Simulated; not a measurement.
Species: Pa4+. Configuration: [Rn] 5f1. Method: Dirac Kohn-Sham, PBE, spin-unpolarised, spherical densities, finite nucleus; open shells fill j = l - 1/2 first; Fermi nuclear charge, rms radius 5.6995 fm; computed with a radial shooting solver on a logarithmic mesh with Libxc functionals.

Normalised radial functions P(r) = r R(r) (large component), r in bohr:

| r | 6s1/2 |
|---|---|
| 0.001168 | 0.0714 |
| 0.001843 | 0.0928 |
| 0.002908 | 0.1146 |
| 0.004551 | 0.1291 |
| 0.007181 | 0.1222 |
| 0.01133 | 0.0719 |
| 0.01773 | -0.0332 |
| 0.02798 | -0.1612 |
| 0.04414 | -0.1766 |
| 0.06909 | 0.0473 |
| 0.109 | 0.2757 |
| 0.172 | -0.0454 |
| 0.2692 | -0.3757 |
| 0.4247 | 0.2846 |
| 0.6701 | 0.3962 |
| 1.049 | -0.7120 |
| 1.655 | -0.8879 |
| 2.611 | -0.2518 |
| 4.086 | -0.0165 |
| 6.447 | -0.0001 |

6s1/2: eigenvalue -80.894 eV, 5 radial nodes at r = 0.0157, 0.0645, 0.166, 0.366, 0.797 bohr, <r> = 1.48 bohr, 90 % of the charge inside 2.09 bohr.

The calculation behind this took 0.22 s of wall time on one thread (processor not recorded).
